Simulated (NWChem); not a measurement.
```
         SMILES         formula  geometry optimised at
-  ------------  --------------  ---------------------
A     [Cl][GeH]  GeHCl, singlet          PBE0/def2-SVP
B  [Cl][Ge][Cl]  GeCl2, singlet          PBE0/def2-SVP
C   [Cl][Ge][I]  GeICl, singlet          PBE0/def2-SVP
D       CC[TeH]          C2H6Te          PBE0/def2-SVP
```

**Question.** Rank by static isotropic polarisability, lowest first, as NWChem gives it at PBE/def2-SVPD; def2 core potentials past Kr. Flexible species stand in one conformer each, which need not be the lowest.

**Answer.** A (49.9 bohr³), B (62.8 bohr³), D (72.4 bohr³), C (88.6 bohr³)
